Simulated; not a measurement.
U+, configuration [Rn] 5f3 7s2.

All-electron calculation, scalar-relativistic Kohn-Sham, LDA (Slater exchange, Perdew-Zunger correlation), spin-polarised, spherical densities, finite nucleus; open shells are filled with parallel spins first (spin-orbit coupling, left out, can overturn this in heavy ions); Fermi nuclear charge, rms radius 5.8571 fm. Program: a radial shooting solver on a logarithmic mesh with Libxc functionals.

Energy parts (eV):
part                       energy
total                  -760486.28
kinetic                 892806.54
electron-nucleus      -1923438.21
Hartree                 282599.45
exchange-correlation    -12454.06

Orbitals (lengths in bohr, moments of r in powers of bohr; r(max) is where P^2 peaks):
[
 {"orbital": "1s down", "occ.": "1", "eigenvalue (eV)": "-115841.5", "r(max)": "0.008138", "<r^4>": "1.965e-07"},
 {"orbital": "1s up", "occ.": "1", "eigenvalue (eV)": "-115841.5", "r(max)": "0.008138", "<r^4>": "1.965e-07"},
 {"orbital": "2s up", "occ.": "1", "eigenvalue (eV)": "-21669.93", "r(max)": "0.04835", "<r^4>": "0.00002690"},
 {"orbital": "2s down", "occ.": "1", "eigenvalue (eV)": "-21669.92", "r(max)": "0.04835", "<r^4>": "0.00002690"},
 {"orbital": "2p up", "occ.": "3", "eigenvalue (eV)": "-18026.88", "r(max)": "0.04128", "<r^4>": "0.00002443"},
 {"orbital": "2p down", "occ.": "3", "eigenvalue (eV)": "-18026.87", "r(max)": "0.04128", "<r^4>": "0.00002443"},
 {"orbital": "3s up", "occ.": "1", "eigenvalue (eV)": "-5477.005", "r(max)": "0.1368", "<r^4>": "0.0009493"},
 {"orbital": "3s down", "occ.": "1", "eigenvalue (eV)": "-5476.756", "r(max)": "0.1368", "<r^4>": "0.0009493"},
 {"orbital": "3p up", "occ.": "3", "eigenvalue (eV)": "-4465.089", "r(max)": "0.1395", "<r^4>": "0.001130"},
 {"orbital": "3p down", "occ.": "3", "eigenvalue (eV)": "-4464.833", "r(max)": "0.1395", "<r^4>": "0.001130"},
 {"orbital": "3d up", "occ.": "5", "eigenvalue (eV)": "-3582.119", "r(max)": "0.1140", "<r^4>": "0.0008717"},
 {"orbital": "3d down", "occ.": "5", "eigenvalue (eV)": "-3581.914", "r(max)": "0.1140", "<r^4>": "0.0008717"},
 {"orbital": "4s up", "occ.": "1", "eigenvalue (eV)": "-1400.212", "r(max)": "0.3046", "<r^4>": "0.01922"},
 {"orbital": "4s down", "occ.": "1", "eigenvalue (eV)": "-1400.024", "r(max)": "0.3046", "<r^4>": "0.01922"},
 {"orbital": "4p up", "occ.": "3", "eigenvalue (eV)": "-1069.358", "r(max)": "0.3255", "<r^4>": "0.02667"},
 {"orbital": "4p down", "occ.": "3", "eigenvalue (eV)": "-1069.184", "r(max)": "0.3255", "<r^4>": "0.02666"},
 {"orbital": "4d up", "occ.": "5", "eigenvalue (eV)": "-735.0950", "r(max)": "0.3286", "<r^4>": "0.03355"},
 {"orbital": "4d down", "occ.": "5", "eigenvalue (eV)": "-734.9066", "r(max)": "0.3286", "<r^4>": "0.03352"},
 {"orbital": "4f up", "occ.": "7", "eigenvalue (eV)": "-380.5536", "r(max)": "0.2851", "<r^4>": "0.03879"},
 {"orbital": "4f down", "occ.": "7", "eigenvalue (eV)": "-380.2875", "r(max)": "0.2852", "<r^4>": "0.03871"},
 {"orbital": "5s up", "occ.": "1", "eigenvalue (eV)": "-317.5760", "r(max)": "0.6331", "<r^4>": "0.3475"},
 {"orbital": "5s down", "occ.": "1", "eigenvalue (eV)": "-316.7046", "r(max)": "0.6327", "<r^4>": "0.3458"},
 {"orbital": "5p up", "occ.": "3", "eigenvalue (eV)": "-215.0374", "r(max)": "0.7037", "<r^4>": "0.5748"},
 {"orbital": "5p down", "occ.": "3", "eigenvalue (eV)": "-213.9142", "r(max)": "0.7030", "<r^4>": "0.5715"},
 {"orbital": "5d up", "occ.": "5", "eigenvalue (eV)": "-107.0136", "r(max)": "0.7973", "<r^4>": "1.194"},
 {"orbital": "5d down", "occ.": "5", "eigenvalue (eV)": "-105.6209", "r(max)": "0.7960", "<r^4>": "1.188"},
 {"orbital": "6s up", "occ.": "1", "eigenvalue (eV)": "-56.0920", "r(max)": "1.347", "<r^4>": "8.236"},
 {"orbital": "6s down", "occ.": "1", "eigenvalue (eV)": "-54.6045", "r(max)": "1.348", "<r^4>": "8.403"},
 {"orbital": "6p up", "occ.": "3", "eigenvalue (eV)": "-31.2374", "r(max)": "1.606", "<r^4>": "19.74"},
 {"orbital": "6p down", "occ.": "3", "eigenvalue (eV)": "-30.0641", "r(max)": "1.613", "<r^4>": "20.62"},
 {"orbital": "5f up", "occ.": "3", "eigenvalue (eV)": "-11.4625", "r(max)": "1.063", "<r^4>": "14.84"},
 {"orbital": "7s up", "occ.": "1", "eigenvalue (eV)": "-10.2590", "r(max)": "3.258", "<r^4>": "318.1"},
 {"orbital": "5f down", "occ.": "0", "eigenvalue (eV)": "-10.0448", "r(max)": "1.062", "<r^4>": "17.56"},
 {"orbital": "7s down", "occ.": "1", "eigenvalue (eV)": "-9.9986", "r(max)": "3.304", "<r^4>": "337.4"},
 {"orbital": "6d up", "occ.": "0", "eigenvalue (eV)": "-9.1634", "r(max)": "2.304", "<r^4>": "145.7"},
 {"orbital": "6d down", "occ.": "0", "eigenvalue (eV)": "-8.6377", "r(max)": "2.352", "<r^4>": "165.4"},
 {"orbital": "7p up", "occ.": "0", "eigenvalue (eV)": "-5.9302", "r(max)": "4.272", "<r^4>": "948.8"},
 {"orbital": "7p down", "occ.": "0", "eigenvalue (eV)": "-5.8055", "r(max)": "4.338", "<r^4>": "1003"},
 {"orbital": "6f up", "occ.": "0", "eigenvalue (eV)": "-1.1988", "r(max)": "7.821", "<r^4>": "25720"},
 {"orbital": "6f down", "occ.": "0", "eigenvalue (eV)": "-1.1879", "r(max)": "7.950", "<r^4>": "27100"}
]

The highest occupied level is 7s down at -9.999 eV. The configuration is held as typed, so some empty levels lie below it. The electron density at the nucleus is 6.736e+06 e/bohr^3 (large components only). The density falls to 0.001 e/bohr^3 at r = 4.96 bohr. Summed over all electrons, <r^2> = 83.40 bohr^2, which gives a Langevin (diamagnetic) susceptibility term of -66.1 x 10^-6 cm^3/mol. Spin moment in Bohr magnetons: 3.

Run on one thread of a shared host, so times are rough (Arm Neoverse V2): 0.34 s of CPU time, 0.34 s wall, 15 iterations on 2398 mesh points.
